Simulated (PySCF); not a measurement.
C4H12PSi2 (doublet state).
Z-matrix (Å and degrees, GFN2-xTB geometry), rows numbered from 1:
```
C 
Si  1  1.9086
C   2  1.8552  1  112.83
C   3  1.4841  2  118.99  1  -117.76
C   4  1.5301  3  113.53  2    26.37
Si  5  1.9226  4  109.64  3   -41.76
P   6  2.2487  2  120.26  1  -150.23
H   1  1.0852  2  111.24  3   177.17
H   1  1.0855  2  110.61  3   -63.14
H   1  1.0854  2  111.44  3    56.79
H   2  1.4791  1  106.83  3   124.15
H   3  1.0805  2  124.16  1    74.51
H   4  1.1019  3  108.38  2   -94.12
H   4  1.0969  3  110.16  2   150.92
H   5  1.0895  4  109.73  3  -166.52
H   5  1.0902  4  108.83  3    76.71
H   6  1.4747  2  122.80  1   -15.20
H   7  1.3816  6   94.45  2    65.59
H   7  1.3833  6   95.31  2   -27.11
```

The hyperfine couplings belong to this conformer and change with its torsions.

The species is `C[Si@@H]1[CH]CC[Si@H]1P` [radical].

Theory: UKS B3LYP, pcH-1 on C H P Si, non-relativistic, mean-field spin-orbit, GIAO in PySCF 2.14.0. Isolated species at its GFN2-xTB geometry (one conformer only). The geometry wasn't refined by DFT: couplings that depend on bond lengths, twists or pyramidal angles can differ widely from those at the functional's own minimum. No stability test was run, so a lower SCF solution isn't excluded.

The largest Mulliken spin populations are on C3 (+0.98), C4 (-0.08) and H13 (+0.06). No atom but C3 exceeds +0.15. The angles at C3 add up to 358.9°, so it is planar; its axial dipolar tensor and the negative coupling of its proton fit spin in a p orbital normal to that plane.

Task: McConnell's relation a(H) = Q·ρ ties the coupling of a proton on a planar π carbon to the spin population of that carbon. What Q do the computed values give?

Result: 
| H | C | ρ(C) | a(H) (G) | a/ρ (G) |
| --- | --- | --- | --- | --- |
| H12 | C3 | +0.983 | -19.14 | -19.5 |

One proton gives one ratio, Q = -19.5 G, and no test of linearity.

Task: List the C–H protons on four-coordinate carbons next to a three-coordinate spin centre, with their couplings and θ (C–H bond against the normal to the plane of the centre's neighbours, projected along the bond that joins the two).

Result: 
```tsv
β H	on	centre	θ (°)	cos²θ	a (G)
H13	C4	C3	9	0.98	+56.24
H14	C4	C3	56	0.31	+22.70
```

Couplings in gauss use g_iso = 2.0027.

The PySCF run behind this (19 atoms in its input) took 2.3 min on one thread of Arm Neoverse V1, with a peak memory of 1.2 GiB. The host was shared with other jobs.
